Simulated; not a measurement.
Species: the curium ion Cm32+. Configuration: [Kr] 4d10 4f14 5s2 5p2.

All-electron calculation, scalar-relativistic Kohn-Sham, r2SCAN, spin-polarised, spherical densities, finite nucleus; open shells are filled with parallel spins first (spin-orbit coupling, left out, can overturn this in heavy ions); meta-GGA in the generalised Kohn-Sham scheme; Fermi nuclear charge, rms radius 5.8153 fm. Program: a radial shooting solver on a logarithmic mesh with Libxc functionals.

Energy parts (hartree):
part                       energy
total                 -30740.7756
kinetic                36871.9293
electron-nucleus      -76131.5219
Hartree                 8991.0713
exchange-correlation    -472.2544

Orbitals (lengths in bohr, moments of r in powers of bohr):
| orbital | occ. | eigenvalue (hartree) | <r> |
|---|---|---|---|
| 1s up | 1 | -4770.672 | 0.01280 |
| 1s down | 1 | -4770.627 | 0.01280 |
| 2s up | 1 | -936.9433 | 0.05368 |
| 2s down | 1 | -936.9326 | 0.05368 |
| 2p up | 3 | -773.0615 | 0.05063 |
| 2p down | 3 | -773.0352 | 0.05063 |
| 3s up | 1 | -265.9859 | 0.1384 |
| 3s down | 1 | -265.9700 | 0.1384 |
| 3p up | 3 | -220.7531 | 0.1435 |
| 3p down | 3 | -220.7335 | 0.1435 |
| 3d up | 5 | -184.0066 | 0.1309 |
| 3d down | 5 | -183.9847 | 0.1309 |
| 4s up | 1 | -94.24692 | 0.2966 |
| 4s down | 1 | -94.20522 | 0.2966 |
| 4p up | 3 | -79.29544 | 0.3198 |
| 4p down | 3 | -79.25574 | 0.3197 |
| 4d up | 5 | -65.11722 | 0.3289 |
| 4d down | 5 | -65.07072 | 0.3286 |
| 4f up | 7 | -50.56521 | 0.3167 |
| 4f down | 7 | -50.51510 | 0.3162 |
| 5s up | 1 | -44.45465 | 0.5702 |
| 5s down | 1 | -44.12637 | 0.5683 |
| 5p up | 2 | -38.97390 | 0.6182 |
| 5p down | 0 | -38.62878 | 0.6177 |

The highest occupied level is 5p up at -1060.5 eV. The density falls to 0.001 e/bohr^3 at r = 1.33 bohr.

The run behind this took 0.25 s of wall time on one thread (processor not recorded).
